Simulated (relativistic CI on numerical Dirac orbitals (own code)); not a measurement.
Radial parameters of Md¹³⁺

Computed by Dirac-Coulomb-Breit CI, separate exchange-only KLI orbitals for each configuration, model QED, unscaled Slater integrals (own radial code, finite nucleus).

Slater integrals F^k, G^k are unscaled and averaged over j, outside the closed core [Xe] 4f14 5d10 6s2; ζ comes from projecting the Hamiltonian with its Breit term on Σ l·s of the shell.

- 5f⁶6p²: F^2(5f,5f) = 119840, F^4(5f,5f) = 80462, F^6(5f,5f) = 59978, ζ(5f) = 6386.7, F^2(6p,6p) = 86646, F^2(5f,6p) = 79681, G^2(5f,6p) = 41075, G^4(5f,6p) = 33096, ζ(6p) = 149580 cm⁻¹; <r>(5f) = 0.8541, <r^2>(5f) = 0.836, <r>(6p) = 1.241, <r^2>(6p) = 1.712 (bohr units).
- 5f⁷7s: F^2(5f,5f) = 119650, F^4(5f,5f) = 80354, F^6(5f,5f) = 59900, ζ(5f) = 6099.4, G^3(5f,7s) = 9265 cm⁻¹; <r>(5f) = 0.8562, <r^2>(5f) = 0.8399, <r>(7s) = 1.922, <r^2>(7s) = 4.077 (bohr units).

Averages of the first 2 configurations, taken without configuration mixing, which lowers the lowest level and can move excited configurations by several eV; other configurations of the list can lie among them:

```csv
Configuration,Parity,States,Average energy above the lowest level (eV)
5f⁶6p²,even,45045,53.5
5f⁷7s,odd,6864,126.8
```

The run behind this took 22 s on one thread (processor not recorded).
